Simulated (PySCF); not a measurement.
**Question.** What does the PBE0-D3(BJ)/def2-SVP structure of Ag(PMe3)(SiH3), `C[P](C)(C)->[Ag][SiH3]` look like in three dimensions? (Singlet state.)

**Answer.** 
```
atom  x, y, z in Å
Ag1    0.0142    0.0028   -1.7163
P2    -0.0107    0.0001    0.7341
C3     1.2616   -1.0567    1.5198
C4     0.2572    1.6276    1.5281
C5    -1.5669   -0.5848    1.5010
H6     1.1878   -1.0307    2.6182
H7     2.2604   -0.7125    1.2139
H8     1.1400   -2.0926    1.1715
H9     1.2231    2.0365    1.1986
H10   -0.5306    2.3246    1.2073
H11    0.2518    1.5500    2.6265
H12   -2.3949    0.0652    1.1827
H13   -1.7847   -1.6048    1.1528
H14   -1.5031   -0.5808    2.6003
Si15   0.0327    0.0141   -4.1470
H16    1.3424    0.4379   -4.7621
H17   -0.9808    0.9422   -4.7675
H18   -0.2557   -1.3212   -4.7843
```

Orientation and origin are arbitrary. Atoms count from 1 in this order. P2 (phosphorus bonded to Ag and 3 C) is distorted tetrahedral (angles from 103.0° to 115.5°). All 3 C–P bonds measure 1.831 Å. Si15 (silicon bonded to Ag and 3 H) is distorted tetrahedral (angles from 104.0° to 114.7°).

Bonds between heavy atoms (Å): Ag1–P2 2.451, Ag1–Si15 2.431, P2–C3 1.831, P2–C4 1.831, P2–C5 1.831.

The calculation used PBE0-D3(BJ)/def2-SVP geometry optimisation, gas phase, def2 core potentials past Kr (PySCF 2.14.0).

Point group: near C3v, missed by 0.12 Å at most; the miss may be what the optimiser left on a soft mode (C3 holds within 0.08 Å). Not checked by PBE0-D3(BJ)/def2-SVP frequencies.

The PBE0-D3(BJ)/def2-SVP geometry optimisation behind this (18 atoms in its input) needed 2.2 min of wall time on one thread of Intel Xeon Platinum 8259CL, with a peak memory of 0.75 GiB. The host was shared with other jobs.
